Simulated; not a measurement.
Results of a calculation; reference values are marked as such.
Coulomb parameter of the 4d shell of the palladium ion Pd2+ in the model configuration [Kr] 4d7 5s1, as a second difference U = [E(n + 0.25) + E(n - 0.25) - 2 E(n)] / (0.25)^2 with all orbitals relaxed. "Bare": the charge of the atom changes with n. "Screened": the 5s shell takes up the change at fixed total charge, which measures U(4d,4d) + U(5s,5s) - 2 U(4d,5s). Level of theory: scalar-relativistic Kohn-Sham, SCAN, spin-unpolarised, spherical densities, finite nucleus; meta-GGA in the generalised Kohn-Sham scheme; Fermi nuclear charge, rms radius 4.5318 fm (a radial shooting solver on a logarithmic mesh with Libxc functionals). Estimate both.

Answer. U(bare) = 14.377 eV, U(screened by 5s) = 1.688 eV, against the Slater integral F0(4d,4d) = 18.598 eV with frozen orbitals.

Run times: 5 timed runs behind this took 0.1 s of wall time each, on one thread (processor not recorded).
